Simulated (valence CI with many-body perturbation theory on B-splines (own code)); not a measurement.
Values are calculated unless marked as measured or tabulated.
# Lv XIV: what each term of the Hamiltonian does

Method: configuration interaction combined with many-body perturbation theory (CI+MBPT): three valence electrons over a frozen Dirac-Fock core [Rn] 5f14, a basis of 9 s, 9 p, 10 d, 8 f, 5 g, 3 h, 1 i functions for each j, with the one-electron correlation potential Σ1 (screened to all orders), the two-electron term Σ2, the three-electron term Σ3, Breit, model QED; selected single and double excitations, second order for the rest (own B-spline code, finite nucleus).

No measured levels were compared; by estimate terms of the open shell hold to 2 to 4 % of their energy, and close levels can change places. Core correlation moves these levels by up to 14000 cm⁻¹, and in measured spectra 5 to 20 % of such shifts remained as error; rates that hang on mixing are uncertain with them. The list stops below the first excitations out of the core. The start configuration was taken from a lighter ion of the sequence.

Each rung adds one term. CI alone is the Dirac-Coulomb CI over the frozen core; QED comes last and gives the full result, which names the levels. Energies are above (6d3/2^3) J=3/2 on the same rung, in eV.

Levels are named by their leading jj configuration (3d3/2^4 stands for four electrons in 3d with j = 3/2), which in mixed levels can hold well under half, so a name can repeat and another be missing. Letters in brackets count levels of one name in rising energy.

```csv
Level,CI alone,Σ1,Σ2,Σ3,Breit,QED,Full
(6d3/2^2 6d5/2) J=5/2 [a],6.225,+0.3683,+0.0513,+0.0028,-0.0898,+0.0174,6.575
(6d3/2^2 6d5/2) J=3/2,7.028,+0.3620,+0.0288,+0.0090,-0.0865,+0.0175,7.359
(6d3/2^2 6d5/2) J=7/2,7.678,+0.3849,+0.0310,-0.0036,-0.0944,+0.0181,8.014
(6d3/2^2 6d5/2) J=1/2,7.732,+0.3681,+0.0187,+0.0074,-0.0878,+0.0181,8.057
(6d3/2^2 6d5/2) J=9/2,7.810,+0.3756,+0.0109,+0.0004,-0.0932,+0.0175,8.121
(6d3/2^2 6d5/2) J=5/2 [b],10.845,+0.4092,-0.0106,-0.0123,-0.0949,+0.0193,11.156
(6d3/2 6d5/2^2) J=7/2 [a],13.735,+0.7338,+0.1376,-0.0002,-0.1783,+0.0351,14.464
(6d3/2 6d5/2^2) J=9/2,14.424,+0.7482,+0.1011,+0.0033,-0.1834,+0.0356,15.129
(6d3/2 6d5/2^2) J=3/2 [a],14.905,+0.7394,+0.1812,-0.0048,-0.1767,+0.0360,15.680
(6d3/2 6d5/2^2) J=1/2,15.138,+0.7427,+0.1682,+0.0046,-0.1771,+0.0376,15.914
(6d3/2 6d5/2^2) J=5/2 [a],15.738,+0.7240,+0.0399,-0.0182,-0.1733,+0.0348,16.345
(6d3/2 6d5/2^2) J=11/2,15.843,+0.7528,+0.0478,-0.0052,-0.1849,+0.0356,16.489
(6d3/2 6d5/2^2) J=5/2 [b],16.675,+0.7572,+0.1228,-0.0140,-0.1802,+0.0377,17.399
(6d3/2 6d5/2^2) J=7/2 [b],16.934,+0.7459,+0.0547,-0.0152,-0.1793,+0.0363,17.576
(6d3/2 6d5/2^2) J=3/2 [b],19.245,+0.7874,+0.2480,-0.0209,-0.1825,+0.0384,20.115
(6d5/2^3) J=9/2,21.823,+1.115,+0.2343,-0.0035,-0.2710,+0.0540,22.952
(6d5/2^3) J=3/2,23.542,+1.089,+0.2396,-0.0200,-0.2612,+0.0546,24.644
(6d5/2^3) J=5/2,24.962,+1.105,+0.3366,-0.0294,-0.2629,+0.0545,26.165
(6d3/2^2 7s) J=3/2,29.077,+0.2190,+0.4900,+0.0312,+0.0585,+0.2169,30.093
```

The middle columns are the shifts that each term adds.

**Question.** How does the ionisation energy move along the ladder, and which term matters most?

**Answer.** CI alone 221.46, + Σ1 223.65, + Σ2 224.52, + Σ3 224.51, + Breit 224.37, + QED 224.41 eV. The largest step is Σ1, 2.19 eV.

Time and hardware: the calculation behind this took 2.3 min of wall time on one thread of Arm Neoverse V1. The host was shared with other jobs, which can slow a run.
